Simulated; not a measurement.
Neutral selenium, 34 electrons, occupied as [Ar] 3d10 4s1.75 4p4.25 (fractional occupations, a model configuration).

Method: scalar-relativistic Kohn-Sham, PBEsol, spin-polarised, spherical densities, point nucleus; open shells are filled with parallel spins first; computed with a radial shooting solver on a logarithmic mesh with Libxc functionals.

Energy parts (eV):
total: -66075.516
kinetic: 67419.114
electron-nucleus: -159336.334
Hartree: 28185.511
exchange-correlation: -2343.807

Orbitals (lengths in bohr, moments of r in powers of bohr; r(max) is where P^2 peaks):
orbital  occ.  eigenvalue (eV)       <r^4>   r(max)
1s up       1        -12495.68  0.00001766  0.02881
1s down     1        -12495.56  0.00001766  0.02881
2s up       1        -1606.266    0.003555   0.1646
2s down     1        -1606.202    0.003554   0.1646
2p up       3        -1413.255    0.002585   0.1317
2p down     3        -1413.157    0.002585   0.1318
3s up       1        -213.4493      0.2311   0.5025
3s down     1        -213.3086      0.2305   0.5026
3p up       3        -153.1227      0.2860   0.5005
3p down     3        -152.9610      0.2843   0.5005
3d up       5         -53.5143      0.5675   0.4524
3d down     5         -53.2800      0.5513   0.4523
4s up       1         -18.1569       22.00    1.510
4s down  0.75         -16.5516       22.82    1.502
4p up       3          -7.2758       65.21    1.798
4p down  1.25          -5.7815       79.54    1.808

The highest occupied level is 4p down at -5.781 eV. The density falls to 0.001 e/bohr^3 at r = 4.27 bohr. Spin moment in Bohr magnetons: 2. Summed over all electrons, <r^2> = 40.99 bohr^2, which gives a Langevin (diamagnetic) susceptibility term of -32.5 x 10^-6 cm^3/mol.

Timing: the run behind this took 0.25 s on one thread of Arm Neoverse N1. The host was shared with other jobs, which can slow a run.
